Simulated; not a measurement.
Calculated with an electronic-structure code (gas phase, PBE0-D4/def2-TZVP geometries, no zero-point term in ΔE). CCSD(T)/CBS adds triple-zeta CCSD(T) − MP2 to the extrapolated MP2 energy (def2 sets, frozen cores). Functionals use def2-TZVPP. B3LYP here is the variant with VWN-RPA as its local correlation; programs differ in this. One conformer a species, not always the lowest.

Reaction (formal exchange of groups at the Si–C bond): `CC[SiH2]S` + `C[SiH](O)F` → `C[SiH](F)[SiH2]S` + `CCO`

| level | ΔE (kJ/mol) |
| --- | --- |
| B3LYP-D4 | 195.6 |
| MP2/def2-TZVPP | 218.9 |
| HF/def2-QZVPP | 211.7 |
| HF/CBS(def2) | 211.9 |

Problem. What does CCSD(T)/CBS give? (An estimate is asked.)

Solution. Computed: +206.4 kJ/mol. The listed levels differ from it by -10.8, 12.5, 5.3, 5.5 kJ/mol.

Largest T1 diagnostic among the species: 0.012.

From PBE to PBE0 (25 % exact exchange), in def2-TZVPP and without D4, ΔE moves by +8.9 kJ/mol.

CCSD(T)/CBS has its own doubt, a few kJ/mol and more with outer-core shells, so smaller differences from it don't rank the levels.

Wall times of runs on species here (9 to 12 atoms): PBE0-D4/def2-TZVPP single point (4 runs), 2.2 to 4.3 s each; PBE0-D4/def2-TZVP vibrational analysis (3 runs), 63 s to 2.6 min each. They ran on 2 to 4 threads of Intel Xeon Platinum 8259CL (where recorded). Some hosts were shared, and the program was a development build.
